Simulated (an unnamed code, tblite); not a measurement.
Removing and adding an electron: MoO2(NMe2)2 (C4H12MoN2O2). Total charge 0; singlet. Geometry: PBE-D4/def2-SVP. The unnamed code, gas phase; energy differences of separate SCF runs; the oxidised species was run as a doublet alone; the reduced species was run as a doublet alone.

Cartesian coordinates in Å:
```
Mo -0.213 -1.079 0.753
O 0.689 -2.520 0.527
O -1.403 -1.084 1.989
N -1.121 -0.683 -0.930
C -2.339 0.107 -1.004
C -0.583 -1.071 -2.224
H -2.162 1.090 -1.500
H -2.744 0.296 0.009
H -3.120 -0.429 -1.593
H 0.291 -1.739 -2.100
H -1.351 -1.616 -2.822
H -0.264 -0.184 -2.820
N 1.055 0.348 1.164
C 0.678 1.549 1.891
C 2.428 0.345 0.688
H 1.373 1.727 2.744
H -0.347 1.454 2.299
H 0.713 2.453 1.237
H 2.678 -0.627 0.221
H 2.605 1.151 -0.063
H 3.137 0.515 1.533
```

In the def2 sets Mo takes a core potential; there is no spin–orbit coupling. The xTB rows come from tblite. HOMO above LUMO, or a gap near zero within one spin, warns that the state may not be the lowest or that an electron is smeared out.

Problem. Estimate orbital energies and vertical ionisation energies and electron affinities at: GFN1-xTB; GFN2-xTB; PBE-D4/def2-TZVP; PBE-D4/def2-TZVPD; PBE0-D4/def2-TZVP; PBE0-D4/def2-TZVPD; ωB97M-V/def2-TZVP; ωB97M-V/def2-TZVPD.

Solution. 
| level | −HOMO (eV) | vertical IE (eV) | −LUMO (eV) | vertical EA (eV) | HOMO–LUMO gap (eV) | IE − EA (eV) | remarks |
| --- | --- | --- | --- | --- | --- | --- | --- |
| GFN1-xTB | 10.64 | 13.33 | 7.43 | 4.74 | 3.21 | 8.59 | – |
| GFN2-xTB | 10.01 | 12.68 | 6.78 | 3.94 | 3.23 | 8.74 | – |
| PBE-D4/def2-TZVP | 5.35 | 7.83 | 2.46 | – | 2.89 | – | – |
| PBE-D4/def2-TZVPD | 5.37 | – | 2.50 | -0.08 | 2.88 | – | HOMO above zero (-1 doublet), gap within one spin near zero (-1 doublet) |
| PBE0-D4/def2-TZVP | 6.54 | 8.05 | 1.66 | – | 4.89 | – | spin-contaminated (⟨S²⟩ 0.83) (+1 doublet) |
| PBE0-D4/def2-TZVPD | 6.55 | – | 1.68 | 0.10 | 4.88 | – | HOMO above zero (-1 doublet) |
| ωB97M-V/def2-TZVP | 8.67 | 8.24 | -0.43 | – | 9.10 | – | spin-contaminated (⟨S²⟩ 0.86) (+1 doublet) |
| ωB97M-V/def2-TZVPD | 8.69 | – | -0.33 | 0.20 | 9.01 | – | – |

   A HOMO above zero means that the electron is unbound at that level or that self-interaction error raises the level; the energy of removing that electron tells which. Raw xTB energy differences between charge states are shifted by several eV; the methods need an empirical correction for them. A negative affinity means that the extra electron isn't bound; its size then hangs on the basis.

Run times (inputs of 21 atoms): wall time on 2 threads of AMD EPYC 7R13, plus one NVIDIA H100 GPU. For example: PBE0-D4/def2-TZVP single point in the unnamed code (2 runs), 10 to 13 s each on one NVIDIA H100 GPU, with 2 threads; PBE-D4/def2-TZVPD single point in the unnamed code (2 runs), 16 s each on one NVIDIA H100 GPU, with 2 threads; wB97M-V/def2-TZVPD single point in the unnamed code (2 runs), 15 to 28 s each on one NVIDIA H100 GPU, with 2 threads. The hosts and some GPUs were shared, and the unnamed code was a development build.
